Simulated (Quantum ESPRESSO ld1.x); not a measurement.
The numbers below are computed, except where a source is named.
U LV, 38 electrons, occupied as [Kr] 4d2. Level of theory: scalar-relativistic Kohn-Sham, LDA (Slater exchange, Perdew-Zunger correlation), spin-polarised, spherical densities, point nucleus; open shells are filled with parallel spins first (ld1.x of Quantum ESPRESSO 7.5).

Unscreened Slater integrals over Kohn-Sham orbitals (eV). They are taken over the spin-up orbitals.

integral,value
"F0(4d,4d)",80.223
"F2(4d,4d)",40.709
"F4(4d,4d)",27.786
"F0(4d,4p)",79.674
"F2(4d,4p)",40.564
"G1(4d,4p)",50.102
"G3(4d,4p)",32.227
"F0(4d,4s)",81.493
"G2(4d,4s)",40.450
"F0(4d,3d)",102.34
"F2(4d,3d)",31.217
"F4(4d,3d)",15.877
"G0(4d,3d)",9.8161
"G2(4d,3d)",12.731
"G4(4d,3d)",10.101
"F0(4p,4p)",79.404
"F2(4p,4p)",41.114
"F0(4p,4s)",81.138
"G1(4p,4s)",54.238
"F0(4p,3d)",100.42
"F2(4p,3d)",29.416
"G1(4p,3d)",9.4866
"G3(4p,3d)",9.6632
"F0(4s,4s)",83.085
"F0(4s,3d)",103.73
"G2(4s,3d)",10.226
"F0(3d,3d)",181.63
"F2(3d,3d)",93.113
"F4(3d,3d)",60.044

Derived for the open shells (J is the average intra-shell exchange parameter used in DFT+U). 4d: Racah B = F2/49 - 5 F4/441 = 0.5158 eV, C = 35 F4/441 = 2.205 eV, C/B = 4.28, F4/F2 = 0.683, J = (F2 + F4)/14 = 4.893 eV.

Cost: the run behind this took 0.71 s (wall time) on one thread (processor not recorded).
